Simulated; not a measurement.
Fractional charge and spin in the 6p shell of francium: the spin-up occupation runs from 2 to 3 and the spin-down occupation from 2 to 3; the fullest corner is Fr+, [Hg] 6p(up 3, down 3). All-electron calculation, scalar-relativistic Kohn-Sham, PBE, spin-polarised, spherical densities, finite nucleus; Fermi nuclear charge, rms radius of each element as measured or else 0.836 A^(1/3) + 0.57 fm. Program: a radial shooting solver on a logarithmic mesh with Libxc functionals. Energy (eV) above the fullest corner. The planes named below are the two flat planes that join the four corners, with an edge along up + down = one added electron.

\begin{tabular}{lrrr}
down \ up & 2 & 2.5 & 3 \\ \hline
2 & 53.809 & 36.631 & 21.868 \\
2.5 & 36.631 & 22.050 & 9.808 \\
3 & 21.868 & 9.808 & 0.000 \\
\end{tabular}

Corners above the fullest one (they belong to Fr2+ and the next ion): (up 3, down 2) 21.868 eV, (up 2, down 3) 21.868 eV, (up 2, down 2) 53.809 eV. With half an added electron in each spin the energy lies 0.182 eV from the planes, and with half an added electron in spin up alone -1.208 eV. The planes are only a guide here: the flat-plane condition holds for ground states with one frontier orbital, while this shell is degenerate and averaged over m.

Timing: 6 timed runs behind this took 0.21 to 0.22 s of wall time each (median 0.22 s), on one thread (processor not recorded).
